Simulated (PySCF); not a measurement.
Isomers of C9H13F.

All values: PBE0/pcSseg-1 (PySCF) at GFN2-xTB geometries, gas phase, one conformer each.

Question: Rank by the highest IAO charge on any atom, lowest value first.
A. `[F:1]/[CH:2]=[CH:3]/[CH2:4][C@:5]12[CH2:6][CH2:7][C@H:8]([CH2:9]1)[CH2:10]2` with C2–C3–C4–C5 116°, C3–C4–C5–C6 -63°
B. `[CH2:1]=[CH:2]/[CH:3]=[C:4](/[F:5])[CH2:6][CH:7]1[CH2:8][CH2:9][CH2:10]1` with C1–C2–C3–C4 -179°, C3–C4–C6–C7 106°, C4–C6–C7–C8 -71°, C6–C7–C8–C9 -130°, C7–C8–C9–C10 11°, C8–C9–C10–C7 -11°, C6–C7–C10–C9 131°
C. `[CH3:1]/[C:2]1=[CH:3]/[C@@H:4]([F:5])[CH2:6]/[CH:7]=[CH:8]\[CH2:9][CH2:10]1` with C2–C3–C4–F5 165°, C3–C4–C6–C7 103°, C4–C6–C7–C8 -72°, C7–C8–C9–C10 73°
D. `C[C@@H]1C[C@@H]2C=C(F)[C@H]1CC2`

Answer: A (+0.158 e), C (+0.183 e), D (+0.275 e), B (+0.298 e).

Question: Rank by dipole moment, lowest first.
A. `C[C@@H]1C[C@@H]2C=C(F)[C@H]1CC2`
B. `[CH2:1]=[CH:2]/[CH:3]=[C:4](/[F:5])[CH2:6][CH:7]1[CH2:8][CH2:9][CH2:10]1` with C1–C2–C3–C4 -179°, C3–C4–C6–C7 106°, C4–C6–C7–C8 -71°, C6–C7–C8–C9 -130°, C7–C8–C9–C10 11°, C8–C9–C10–C7 -11°, C6–C7–C10–C9 131°
C. `[CH3:1]/[C:2]1=[CH:3]/[C@@H:4]([F:5])[CH2:6]/[CH:7]=[CH:8]\[CH2:9][CH2:10]1` with C2–C3–C4–F5 165°, C3–C4–C6–C7 103°, C4–C6–C7–C8 -72°, C7–C8–C9–C10 73°
D. `[CH2:1]=[CH:2][C:3](=[CH2:4])[C:5](=[CH2:6])[C@H:7]([CH3:8])[CH2:9][F:10]` with C1–C2–C3–C4 -167°, C2–C3–C5–C6 -86°, C3–C5–C7–C8 64°, C5–C7–C9–F10 -173°
E. `[CH3:1][CH2:2][C:3]1=[CH:4][CH:5]=[CH:6][C@@H:7]1[CH2:8][CH2:9][F:10]` with C1–C2–C3–C4 -121°, C6–C7–C8–C9 -57°, C7–C8–C9–F10 77°

Answer: B (1.51 D), D (1.68 D), A (1.86 D), E (2.15 D), C (2.32 D).

Question: Rank by HOMO–LUMO gap, highest first.
A. `[CH2:1]=[CH:2][C:3](=[CH2:4])[C:5](=[CH2:6])[C@H:7]([CH3:8])[CH2:9][F:10]` with C1–C2–C3–C4 -167°, C2–C3–C5–C6 -86°, C3–C5–C7–C8 64°, C5–C7–C9–F10 -173°
B. `[CH3:1]/[C:2]1=[CH:3]/[C@@H:4]([F:5])[CH2:6]/[CH:7]=[CH:8]\[CH2:9][CH2:10]1` with C2–C3–C4–F5 165°, C3–C4–C6–C7 103°, C4–C6–C7–C8 -72°, C7–C8–C9–C10 73°
C. `C[C@@H]1C[C@@H]2C=C(F)[C@H]1CC2`
D. `[CH3:1][CH2:2][C@@:3]12[CH:4]=[CH:5][C@@:6]([F:7])([CH2:8][CH2:9]1)[CH2:10]2` with C1–C2–C3–C4 62°
E. `[CH3:1][CH2:2][C:3]1=[CH:4][CH:5]=[CH:6][C@@H:7]1[CH2:8][CH2:9][F:10]` with C1–C2–C3–C4 -121°, C6–C7–C8–C9 -57°, C7–C8–C9–F10 77°
F. `[CH2:1]=[CH:2][C@@H:3]1[CH2:4][C@@H:5]2[CH2:6][C@:7]2([CH2:8][F:9])[CH2:10]1` with C1–C2–C3–C4 -122°, C6–C7–C8–F9 152°, C2–C3–C4–C5 -152°, C3–C4–C5–C6 83°, C4–C5–C6–C7 -96°, C5–C6–C7–C8 -113°

Answer: F (7.86 eV), C (7.63 eV), D (7.41 eV), B (6.96 eV), A (5.98 eV), E (5.62 eV).

All values together:

| SMILES | μ (D) | HOMO (eV) | LUMO (eV) | lowest IAO charge (e) | highest IAO charge (e) | lowest Hirshfeld charge (e) | highest Hirshfeld charge (e) |
| --- | --- | --- | --- | --- | --- | --- | --- |
| C=CC[C@@]1(CF)C[C@H]1C=C | 1.57 | -6.97 | 0.18 | -0.331 (C) | +0.159 (H) | -0.108 (C) | +0.047 (H) |
| C=C1CCC[C@@H](C(=C)F)C1 | 1.37 | -7.07 | 0.28 | -0.394 (C) | +0.301 (C) | -0.141 (C) | +0.099 (C) |
| C=C/C=C(/F)CC1CCC1 | 1.51 | -6.44 | -0.62 | -0.323 (C) | +0.298 (C) | -0.105 (C) | +0.101 (C) |
| CCC1=CC=C[C@@H]1CCF | 2.15 | -6.08 | -0.45 | -0.414 (C) | +0.162 (H) | -0.121 (F) | +0.051 (H) |
| F/C=C/C[C@]12CC[C@H](C1)C2 | 1.77 | -7.18 | 0.57 | -0.278 (F/C) | +0.158 (H) | -0.099 (F) | +0.057 (H) |
| C=CC(=C)C(=C)[C@H](C)CF | 1.68 | -6.97 | -0.99 | -0.421 (C) | +0.156 (H) | -0.124 (C) | +0.049 (H) |
| C[C@@H]1C[C@@H]2C=C(F)[C@H]1CC2 | 1.86 | -6.87 | 0.76 | -0.417 (C) | +0.275 (C) | -0.122 (C) | +0.086 (C) |
| C/C1=C/[C@@H](F)C/C=C\CC1 | 2.32 | -6.85 | 0.10 | -0.419 (C) | +0.183 (C) | -0.123 (F) | +0.068 (C) |
| C=C(C)C(=C)C(=C)CCF | 2.06 | -6.59 | -0.94 | -0.425 (C) | +0.154 (H) | -0.129 (F) | +0.047 (H) |
| CC[C@@]12C=C[C@@](F)(CC1)C2 | 2.06 | -7.23 | 0.17 | -0.417 (C) | +0.313 (C) | -0.121 (F) | +0.100 (C) |
| C=C(F)[C@@H]1C[C@H]2CC[C@@H]1C2 | 1.48 | -7.20 | 0.60 | -0.395 (C) | +0.300 (C) | -0.144 (C) | +0.097 (C) |
| C=C[C@@H]1C[C@@H]2C[C@]2(CF)C1 | 1.66 | -7.39 | 0.47 | -0.336 (F) | +0.149 (H) | -0.127 (F) | +0.046 (H) |

Conformers: `[CH2:1]=[CH:2][CH2:3][C@@:4]1([CH2:5][F:6])[CH2:7][C@H:8]1[CH:9]=[CH2:10]` with C1–C2–C3–C4 -122°, C2–C3–C4–C5 71°, C3–C4–C5–F6 -179°, C7–C8–C9–C10 -154°; `[CH2:1]=[C:2]1[CH2:3][CH2:4][CH2:5][C@@H:6]([C:7](=[CH2:8])[F:9])[CH2:10]1` with C5–C6–C7–C8 -119°, C1–C2–C3–C4 -123°, C2–C3–C4–C5 -56°, C3–C4–C5–C6 59°, C4–C5–C6–C7 180°; `[CH2:1]=[CH:2]/[CH:3]=[C:4](/[F:5])[CH2:6][CH:7]1[CH2:8][CH2:9][CH2:10]1` with C1–C2–C3–C4 -179°, C3–C4–C6–C7 106°, C4–C6–C7–C8 -71°, C6–C7–C8–C9 -130°, C7–C8–C9–C10 11°, C8–C9–C10–C7 -11°, C6–C7–C10–C9 131°; `[CH3:1][CH2:2][C:3]1=[CH:4][CH:5]=[CH:6][C@@H:7]1[CH2:8][CH2:9][F:10]` with C1–C2–C3–C4 -121°, C6–C7–C8–C9 -57°, C7–C8–C9–F10 77°; `[F:1]/[CH:2]=[CH:3]/[CH2:4][C@:5]12[CH2:6][CH2:7][C@H:8]([CH2:9]1)[CH2:10]2` with C2–C3–C4–C5 116°, C3–C4–C5–C6 -63°; `[CH2:1]=[CH:2][C:3](=[CH2:4])[C:5](=[CH2:6])[C@H:7]([CH3:8])[CH2:9][F:10]` with C1–C2–C3–C4 -167°, C2–C3–C5–C6 -86°, C3–C5–C7–C8 64°, C5–C7–C9–F10 -173°; `[CH3:1]/[C:2]1=[CH:3]/[C@@H:4]([F:5])[CH2:6]/[CH:7]=[CH:8]\[CH2:9][CH2:10]1` with C2–C3–C4–F5 165°, C3–C4–C6–C7 103°, C4–C6–C7–C8 -72°, C7–C8–C9–C10 73°; `[CH2:1]=[C:2]([CH3:3])[C:4](=[CH2:5])[C:6](=[CH2:7])[CH2:8][CH2:9][F:10]` with C1–C2–C4–C5 152°, C2–C4–C6–C7 -48°, C4–C6–C8–C9 -64°, C6–C8–C9–F10 175°; `[CH3:1][CH2:2][C@@:3]12[CH:4]=[CH:5][C@@:6]([F:7])([CH2:8][CH2:9]1)[CH2:10]2` with C1–C2–C3–C4 62°; `[CH2:1]=[C:2]([F:3])[C@@H:4]1[CH2:5][C@H:6]2[CH2:7][CH2:8][C@@H:9]1[CH2:10]2` with C1–C2–C4–C5 -127°; `[CH2:1]=[CH:2][C@@H:3]1[CH2:4][C@@H:5]2[CH2:6][C@:7]2([CH2:8][F:9])[CH2:10]1` with C1–C2–C3–C4 -122°, C6–C7–C8–F9 152°, C2–C3–C4–C5 -152°, C3–C4–C5–C6 83°, C4–C5–C6–C7 -96°, C5–C6–C7–C8 -113°.

Timing: 12 timed runs behind this (PBE0/pcSseg-1 NMR shielding; inputs of 23 atoms) took 38 s to 2.4 min of wall time each (median 62 s), on one thread of various Arm Neoverse and Intel Xeon processors (where recorded). Some hosts were shared with other jobs, which can slow a run.
